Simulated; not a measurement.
Rf0.5+, configuration [Rn] 5f14 6d0.5 7s2 7p1 (fractional occupations, a model configuration).

Calculated with a radial shooting solver on a logarithmic mesh with Libxc functionals: scalar-relativistic Kohn-Sham, PBEsol, spin-unpolarised, spherical densities, point nucleus.

Energy parts (hartree):
total: -38515.8221
kinetic: 48592.5317
electron-nucleus: -100532.1656
Hartree: 14008.3350
exchange-correlation: -584.5232

Orbitals (lengths in bohr, moments of r in powers of bohr):
orbital  occ.  eigenvalue (hartree)      <r^2>      <r>
1s          2             -5816.473  0.0001798  0.01119
2s          2             -1143.192   0.002644  0.04697
2p          6             -897.1402   0.002578  0.04577
3s          2             -299.6678    0.01706   0.1219
3p          6             -233.3013    0.01950   0.1295
3d         10             -187.2497    0.01646   0.1187
4s          2             -81.84688    0.07687   0.2610
4p          6             -60.33639    0.09392   0.2877
4d         10             -42.78821     0.1013   0.2970
4f         14             -25.50227    0.09409   0.2851
5s          2             -19.59814     0.3070   0.5240
5p          6             -12.61769     0.4038   0.5998
5d         10              -6.48454     0.5377   0.6883
6s          2              -3.12096      1.443    1.137
6p          6              -1.48495      2.362    1.448
5f         14              -0.90343      1.061   0.9389
7s          2              -0.39315      10.29    3.026
6d        0.5              -0.28337      6.957    2.428
7p          1              -0.16914      21.65    4.374

The highest occupied level is 7p at -4.602 eV. Summed over all electrons, <r^2> = 89.42 bohr^2, which gives a Langevin (diamagnetic) susceptibility term of -70.8 x 10^-6 cm^3/mol.

Time and hardware: the run behind this needed 0.25 s on one thread (processor not recorded).
